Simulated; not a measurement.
Program: an electronic-structure code. Geometries: PBE0-D4/def2-TZVP. ΔE: electronic, gas phase. CCSD(T)/CBS is the MP2 limit (def2-TZVPP, def2-QZVPP) plus CCSD(T) − MP2 in def2-TZVPP, frozen cores. This one scheme is used for every species. DFT in def2-TZVPP. Each species was taken in one conformer, which may not be the lowest.

Consider the ligand exchange at the Si–N bond: `C[Si](N)(S)Cl` + H–F → `C[Si](F)(S)Cl` + NH₃.

| species | ωB97X-V energy (Eh) |
| --- | --- |
| `C[Si](N)(S)Cl` | -1244.37283 |
| H–F | -100.45411 |
| `C[Si](F)(S)Cl` | -1288.29543 |
| NH₃ | -56.56247 |

Problem. Work out ΔE.

Solution. ΔE = (-1288.29543) + (-56.56247) − (-1244.37283) − (-100.45411) = -0.03096 Eh = -81.3 kJ/mol. CCSD(T)/CBS gives -76.3 kJ/mol.

Largest T1 diagnostic among the species: 0.011.

In def2-TZVPP, CCSD(T) changes the Hartree–Fock value by +13.3 kJ/mol (the triples alone add +1.8 kJ/mol) and MP2 changes it by +17.3 kJ/mol. The D4 term adds +7.8 kJ/mol with B3LYP and +4.3 kJ/mol with PBE0; it sums over pairs of atoms, weighted by their polarisabilities, and B3LYP, whose exchange is more repulsive, gets the larger term.

B3LYP here is the variant with VWN-RPA as its local correlation; programs differ in this.

Wall-clock times of runs on species here (2 to 11 atoms): PBE0-D4/def2-TZVPP single point (4 runs), 0.15 to 7 s each; CCSD(T)/def2-TZVPP single point (4 runs), 0.25 s to 3.3 min each. They ran on 2 to 4 threads of AMD EPYC 7R13 or Arm Neoverse V1 (where recorded). Some hosts were shared with other jobs. The program was a development build.
